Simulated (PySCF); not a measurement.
# TDDFT excited states: C4H4Cl3F

Compound: C4H4Cl3F.
InChI=1S/C4H4Cl3F/c5-4(6,7)2-1-3(2)8/h2-3H,1H2/t2-,3-/m1/s1

The calculation used TDDFT PBE0/def2-SVPD, vertical, gas phase, core orbitals frozen in the response in PySCF. Geometry: GFN2-xTB; no solvent, vibrations or thermal averaging. Torsions of this conformer, `[F:1][C@@H:2]1[CH2:3][C@H:4]1[C:5]([Cl:6])([Cl:7])[Cl:8]`: C3–C4–C5–Cl6 -85°.

**Question.** What does the calculation give for the low-lying excited states?

**Answer.** 

```
state  λ (nm)  E (eV)       f  main configurations (H = HOMO, L = LUMO)
   S1   196.2    6.32  0.0004                    H-1→L (71%), H→L (25%)
   S2   191.8    6.47  0.0017       H→L (59%), H-1→L (20%), H-2→L (12%)
   S3   185.9    6.67  0.0070                               H-2→L (76%)
   S4   176.9    7.01   0.016                               H-3→L (72%)
   S5   173.5    7.15   0.018    H→L+2 (36%), H-1→L+2 (31%), H-4→L (8%)
   S6   173.1    7.16  0.0090    H→L+1 (40%), H-1→L+1 (36%), H-4→L (9%)
```

Triplets, Tamm–Dancoff:

```tsv
state	E (eV)	λ (nm)	main configurations (H = HOMO, L = LUMO)
T1	5.74	216.1	H-1→L (72%), H→L (13%)
T2	5.93	209.1	H→L (30%), H-2→L (22%), H-3→L (14%)
```

The lowest singlet lies at 6.32 eV (196 nm, vacuum ultraviolet) and is dark (f under 0.0005); its leading configuration is HOMO-1→LUMO (71%). The largest oscillator strength of a single state is 0.018. Löwdin shares by element: HOMO carbon 37% or more, chlorine 24% or more, fluorine 15% (atoms not listed hold the other 24%); LUMO chlorine 73%, carbon 24% or more. Weighted by f, the mean energy of these states is 7.01 eV. Orbital energies (eV): HOMO-3 -9.43, HOMO-2 -9.06, HOMO-1 -8.89, HOMO -8.74, LUMO -0.98, LUMO+1 -0.23, LUMO+2 -0.15. Of the 6 states listed, 2 reach f = 0.01 and 1 stays under 0.0005. Only the lowest 6 singlets were computed, as vertical energies without vibronic structure.

Run time: a run of the TDDFT PBE0/def2-SVPD calculation behind this (12 atoms in its input) took 28 s (wall time) on one thread of Arm Neoverse V2, with a peak memory of 0.85 GiB. The host was shared with other jobs, which can slow a run.
